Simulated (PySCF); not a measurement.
Al(Cl)3(NH3) (AlCl3H3N), SMILES N.[Cl][Al]([Cl])[Cl] (of its parts, which are bonded in the computed structure), neutral, multiplicity 1. The structure is a stationary point at B3LYP-D3(BJ)/def2-SVP. The isomer is the one that the SMILES or the coordinates give; other isomers of the formula were not compared.

Computed with B3LYP-D3(BJ)/def2-SVP in PySCF.

Harmonic wavenumbers (cm⁻¹): 106, 125, 125, 160, 160, 199, 377, 489, 540, 540, 687, 687, 1227, 1613, 1613, 3439, 3560, 3560. Rotational constants (GHz): 1.559, 1.559, 1.082; symmetry number 1.

Work out the zero-point energy and the ideal-gas rigid-rotor harmonic-oscillator thermochemistry at 298.15 K and 1 atm.

ZPE = ½ Σ hcν = ½ × 19204 cm⁻¹ = 114.87 kJ/mol. H − E(el) = 138.25 kJ/mol. Entropy in J/(mol K): translation 171.27, rotation 122.14, vibration 84.53, total 377.94. G − E(el) = 25.57 kJ/mol. Cp = 110.82 J/(mol K). Modes under 150 cm⁻¹ make the vibrational entropy uncertain.
